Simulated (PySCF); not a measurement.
Compound: trans-W(N2)2(CO)4, C4N4O4W (singlet state).
Bonds: W1–N2, W1–N4, W1–C6, W1–C8, W1–C10, W1–C12, N2–N3, N4–N5, C6–O7, C8–O9, C10–O11, C12–O13.

Method used: PBE0-D3(BJ)/def2-SVP geometry optimisation, gas phase, def2 core potentials past Kr (PySCF).

Problem. How far are the bound atoms from W1?

Solution. 6 atoms: C10 2.067 Å, C8 2.067 Å, C6 2.067 Å, C12 2.068 Å, N4 2.081 Å, N2 2.081 Å. The nearest atom not counted as bound is N5, at 3.19 Å (others tie with it).

Problem. List the angles at W1.

Solution. 
| angle | degrees | distance of the outer atoms (Å) |
| --- | --- | --- |
| C6–W1–C8 | 180.0 | 4.13 |
| N2–W1–N4 | 180.0 | 4.16 |
| C10–W1–C12 | 179.9 | 4.13 |
| C6–W1–C12 | 90.1 | 2.93 |
| N4–W1–C12 | 90.0 | 2.93 |
| N2–W1–C6 | 90.0 | 2.93 |
| N4–W1–C6 | 90.0 | 2.93 |
| C6–W1–C10 | 90.0 | 2.92 |
| N2–W1–C10 | 90.0 | 2.93 |
| N4–W1–C10 | 90.0 | 2.93 |
| N2–W1–C8 | 90.0 | 2.93 |
| N4–W1–C8 | 90.0 | 2.93 |
| C8–W1–C10 | 90.0 | 2.92 |
| N2–W1–C12 | 90.0 | 2.93 |
| C8–W1–C12 | 90.0 | 2.92 |

Problem. What is the shape at W1?

Solution. Octahedral: the three widest angles are 180.0°, 180.0° and 179.9°, the others run from 90.0° to 90.1°.

Problem. What are the other bond lengths?

Solution. N2–N3, N4–N5 1.111 Å; C6–O7 and 3 like bonds 1.143 Å.

Problem. Give some angles away from the centre.

Solution. W1–N2–N3 179.9°, W1–C6–O7 180.0°.

Problem. What are the rotational constants (commonest isotopes, rigid rotor)?

Solution. A = 602.4, B = 602.3, C = 584.5 MHz: an oblate symmetric top.

Point group: D4h (tolerance 0.08 Å). Charge 0, singlet. PBE0-D3(BJ)/def2-SVP frequencies: not computed here.

Cost: the PBE0-D3(BJ)/def2-SVP geometry optimisation behind this (13 atoms in its input) took 4 min of wall time on one thread of Intel Xeon Platinum 8488C, with a peak memory of 0.96 GiB. The host was shared, so the time is rough.
